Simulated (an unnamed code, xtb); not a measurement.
## Two structures of C2H2SiZn2

We compare I, a singlet given by its coordinates, with II, a singlet given by its coordinates. Both are isolated molecules in the gas phase, relaxed with r2SCAN-D4/def2-SVP.

I (Å):

```xyz
7

C    -1.6295   -1.5854   -2.3294
C    -1.8902   -0.4632   -1.7741
Si   -2.5326    0.9996   -0.8900
Zn   -2.2688   -2.7867   -0.7228
Zn   -3.2545   -0.9209    0.4071
H    -1.2588    1.2891   -0.0964
H    -1.3816   -2.0135   -3.3002
```

Close contacts (Å): C1–C2 1.28, C1–Zn4 2.11, C2–Si3 1.83, Si3–Zn5 2.43, Zn4–Zn5 2.39, C1–H7 1.09, Si3–H6 1.53.

II (Å):

```json
{"atom": "C", "x (Å)": "-2.1524", "y (Å)": "-1.1022", "z (Å)": "-0.3426"}
{"atom": "C", "x (Å)": "-1.0276", "y (Å)": "-1.7555", "z (Å)": "-0.6467"}
{"atom": "Si", "x (Å)": "-1.5984", "y (Å)": "-0.6991", "z (Å)": "-2.0669"}
{"atom": "Zn", "x (Å)": "-2.4150", "y (Å)": "1.7285", "z (Å)": "-2.5023"}
{"atom": "Zn", "x (Å)": "-3.7774", "y (Å)": "-0.2025", "z (Å)": "-3.3914"}
{"atom": "H", "x (Å)": "-2.8191", "y (Å)": "-1.0317", "z (Å)": "0.5255"}
{"atom": "H", "x (Å)": "-0.3533", "y (Å)": "-2.4608", "z (Å)": "-0.1477"}
```

Close contacts (Å): C1–C2 1.34, C1–Si3 1.86, C2–Si3 1.86, Si3–Zn4 2.60, Si3–Zn5 2.60, Zn4–Zn5 2.52, C1–H6 1.10, C2–H7 1.10.

Q: Estimate which is lower in electronic energy at CCSD(T)/def2-SVP + ΔMP2/def2-TZVPP, and by roughly how much.

A: The CCSD(T)/def2-SVP + ΔMP2/def2-TZVPP calculation puts structure II lower, by 5.1 kcal/mol.

How the difference moves with the method:

```csv
level,geometry,E(II) − E(I) (kcal/mol),departure from the last row (kcal/mol),"job, with rough time for the two"
r2SCAN-D4/def2-SVP,r2SCAN-D4/def2-SVP,+1.0,+6.1,"optimisation, 1.9 min"
HF/def2-SVP,r2SCAN-D4/def2-SVP,−8.3,−3.3,part of the CCSD(T) run
MP2/def2-SVP,r2SCAN-D4/def2-SVP,+1.0,+6.1,part of the CCSD(T) run
CCSD(T)/def2-SVP,r2SCAN-D4/def2-SVP,−1.5,+3.5,single point
CCSD(T)/def2-SVP + ΔMP2/def2-TZVPP,r2SCAN-D4/def2-SVP,−5.1,,"single point, 89 s"
```

r2SCAN-D4/def2-SVP, MP2/def2-SVP put the two in the other order. The largest departure from CCSD(T)/def2-SVP + ΔMP2/def2-TZVPP is that of MP2/def2-SVP, 6.1 kcal/mol. Levels run at GFN2-xTB geometries aren't shown. The last row adds to CCSD(T) the change of the MP2 difference between the two basis sets, here −3.5 kcal/mol, a large step that makes the value less sure.

With harmonic frequencies from r2SCAN-D4/def2-SVP (ideal gas, rigid rotor, one conformer each, 298.15 K, 1 atm): on the last row, ΔE + ΔZPE = −2.9, ΔH = −2.7, ΔG = −4.0 kcal/mol.

The correlated steps freeze 17 core orbitals; the last core shell of Zn is correlated, in a basis made for valence electrons. Mirror images aren't counted in ΔG. Codes used: unnamed code; the last row on 2 threads of Arm Neoverse V2 on a shared host.

Cost: 14 timed runs behind this (inputs of 7 atoms), on 2 threads of Arm Neoverse V2. The machines were shared, so the times are rough. The unnamed code was a development build.
